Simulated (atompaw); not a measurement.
## Plane-wave convergence, PAW (atompaw) potential for Re (Z = 75)

```json
{
  "Element": "rhenium (Re)",
  "Generator": "atompaw 4.2.0.5",
  "Type": "PAW",
  "Functional": "LDA (PW92)",
  "Relativity": "scalar-relativistic",
  "Frozen core": "[Kr] 4d10 4f14",
  "Valence charge": "15",
  "Reference configuration": "5s2 5p6 5d5 6s1.75 6p0 (charge +0.25)",
  "Partial waves": "5s (bound): rc 1.30 bohr; 6s (bound): rc 1.65 bohr; 5p (bound): rc 2.20 bohr; 6p (bound, empty): rc 2.75 bohr; 5d (bound): rc 2.75 bohr; 5d channel at 0.35 Ry: rc 2.75 bohr",
  "Local potential": "vpsmatchnc scheme with l = 3 at 0.5 Ry, radius 2.25 bohr",
  "Core correction": "smooth core density matched at 2.45 bohr",
  "Augmentation charge": "sinc compensation charge, radius 2.35 bohr; PAW radius 2.75 bohr; waves and projectors: custom polynom gramschmidtortho"
}
```

The pseudo-atom Hamiltonian at the reference potential is diagonalised in spherical Bessel functions j_l(qr) that vanish at 20 bohr, with q² up to the cutoff. All-electron valence levels (Ry): 5s -6.4206, 6s -0.5726, 5p -3.6062, 6p -0.2036, 5d -0.5425.

Q: How do the lowest levels (Ry) of each channel move with the cutoff, and are there ghosts?

A:

| cutoff (Ry) | s #1 | s #2 | p #1 | p #2 | d #1 | d #2 | f #1 | Σ f·Δε (mRy) |
| --- | --- | --- | --- | --- | --- | --- | --- | --- |
| 8 | -6.1836 | -0.5159 | -2.9203 | -0.2025 | -0.5043 | 0.0185 | 0.0740 | 4879.9 |
| 15 | -6.4040 | -0.5689 | -3.6038 | -0.2035 | -0.5414 | 0.0179 | 0.0740 | 60.4 |
| 21 | -6.4086 | -0.5724 | -3.6045 | -0.2036 | -0.5424 | 0.0178 | 0.0740 | 35.4 |
| 35 | -6.4186 | -0.5726 | -3.6061 | -0.2036 | -0.5425 | 0.0178 | 0.0740 | 4.8 |
| 45 | -6.4202 | -0.5726 | -3.6062 | -0.2036 | -0.5425 | 0.0178 | 0.0740 | 1.1 |
| 60 | -6.4203 | -0.5726 | -3.6062 | -0.2036 | -0.5425 | 0.0178 | 0.0740 | 0.6 |
| 400 | -6.4206 | -0.5726 | -3.6063 | -0.2036 | -0.5425 | 0.0178 | 0.0740 | 0.0 |

Result: no extra level below or beside the all-electron valence levels (s, p, d, f tested); 10 mRy is reached at 35 Ry and 1 mRy at 50 Ry.

Cost: the atompaw run behind this needed 21 s (wall time) on one thread (processor not recorded).
